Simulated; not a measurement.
Values are calculated unless marked as measured or tabulated.
Task: The astatine ion At+, configuration [Hg] 6p4. Level of theory: scalar-relativistic Kohn-Sham, exchange-only LDA, spin-unpolarised, spherical densities, finite nucleus; Fermi nuclear charge, rms radius 5.5391 fm (a radial shooting solver on a logarithmic mesh with Libxc functionals). Some entries of the table are withheld. Estimate them.

| orbital | occ. | eigenvalue (Ry) | <r^2> (bohr^2) | <1/r> (bohr^-1) |
|---|---|---|---|---|
| 1s | 2 | (1) | 0.0003257 | 107.1 |
| 2s | 2 | (2) | 0.004916 | (3) |
| 2p | 6 | -1087.112 | 0.004238 | 21.85 |
| 3s | 2 | -311.9472 | 0.03156 | 9.329 |
| 3p | 6 | -258.0510 | 0.03297 | 8.369 |
| 3d | 10 | -205.3656 | 0.02733 | 7.832 |
| 4s | 2 | -73.80764 | 0.1492 | 4.039 |
| 4p | 6 | -56.14477 | (4) | 3.611 |
| 4d | 10 | -36.43091 | 0.1906 | 3.254 |
| 4f | 14 | -14.84790 | 0.2073 | (5) |
| 5s | 2 | -14.24964 | 0.6955 | 1.745 |
| 5p | 6 | -9.13428 | 0.9014 | 1.501 |
| 5d | 10 | -3.46465 | 1.448 | 1.170 |
| 6s | 2 | -1.96937 | 4.159 | 0.6714 |
| 6p | 4 | -0.98983 | 7.077 | (6) |

Result: 
(1) 1s eigenvalue (Ry): -7040.397
(2) 2s eigenvalue (Ry): -1276.995
(3) 2s <1/r> (bohr^-1): 25.19
(4) 4p <r^2> (bohr^2): 0.1716
(5) 4f <1/r> (bohr^-1): 2.882
(6) 6p <1/r> (bohr^-1): 0.5091

The run behind this took 1.1 s (wall time) on one thread (processor not recorded).
